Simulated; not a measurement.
```yaml
crystal:
  periodic: [false, false, false]
  atoms:
    - {symbol: B, position_ang: [-0.342526, 0.420807, 0.140378]}
    - {symbol: B, position_ang: [1.297901, 0.600897, 0.639074]}
    - {symbol: B, position_ang: [-1.282760, -0.949696, 0.179491]}
    - {symbol: B, position_ang: [0.437033, 1.676083, -0.692991]}
    - {symbol: B, position_ang: [0.490148, -1.003530, 0.677321]}
    - {symbol: B, position_ang: [-0.279676, 0.707600, -1.711268]}
    - {symbol: Sb, position_ang: [2.447960, 0.613015, -1.329716]}
    - {symbol: Sb, position_ang: [0.291029, 2.465414, 1.441128]}
    - {symbol: Sb, position_ang: [-0.847596, -1.887055, 2.246774]}
    - {symbol: Sb, position_ang: [-2.149642, 0.630154, 1.756408]}
    - {symbol: Sb, position_ang: [1.304025, -2.061358, -1.220242]}
    - {symbol: Sb, position_ang: [-1.365897, -1.212341, -2.126358]}
basis:
  gaussian: {orbitals: def2-TZVP}
magnetization: {spin_polarized: true, initial_magnetization: 2}
hamiltonian: {xc: pbe0, dispersion: d4}
scf: {omitted_lower_state_checks: [starts]}
output: {orbitals: {seedname: orbitals}}
```

```sh
$ dft run in.yaml --threads 4 --pin off --events-out ev --progress --plain --max-ram 6963MiB
```

(1) Does this run fit into the memory that it is given?

Results:

(1) No. It has 486 basis functions, and the program plans for 11 GiB where 7 GiB are given.

Cost: the PBE0-D4/def2-TZVP single point behind this (12 atoms in its input) lasted 17 s of wall time on 4 threads of Arm Neoverse V2. The host was shared with other jobs. The program was a development build.
